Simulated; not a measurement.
Consider the redistribution: `C[Se][SiH3]` + `C[O][SbH][NH2]` → `CO[SiH2][Se]C` + `[NH2][SbH2]`.

Isolated molecules relaxed with PBE0-D4/def2-TZVP; ΔE leaves out vibrations. CCSD(T)/CBS is the MP2 limit (def2-TZVPP, def2-QZVPP) plus CCSD(T) − MP2 in def2-TZVPP, frozen cores. DFT in def2-TZVPP. def2 core potentials past Kr. For Sb, Se outer-core shells are correlated without core-valence functions, which leaves a few kJ/mol of doubt a bond. Scalar relativity is left out up to krypton. One conformer a species, not always the lowest.

| level | ΔE (kcal/mol) |
| --- | --- |
| PBE-D4 | -14.9 |
| PBE | -14.4 |
| SCS-MP2/def2-TZVPP | -16.8 |
| CCSD(T)/def2-TZVPP | -17.6 |

Question: What does CCSD(T)/CBS give? (Best estimate.)

Answer: the program gave: -16.1 kcal/mol. The listed levels differ from it by 1.2, 1.7, -0.7, -1.5 kcal/mol.

Largest T1 diagnostic among the species: 0.014.

In def2-TZVPP, CCSD(T) changes the Hartree–Fock value by +1.8 kcal/mol (the triples alone add +0.6 kcal/mol) and MP2 changes it by +2.1 kcal/mol. From PBE to PBE0 (25 % exact exchange), in def2-TZVPP and without D4, ΔE moves by −2.2 kcal/mol.

CCSD(T)/CBS has its own doubt, a few kJ/mol and more with outer-core shells, so smaller differences from it don't rank the levels.

Wall times of runs on species here: PBE0-D4/def2-TZVP vibrational analysis (2 runs), 32 s to 4 min each. They ran on 2 threads of Intel Xeon Platinum 8488C (where recorded). Some shared hosts; development build.
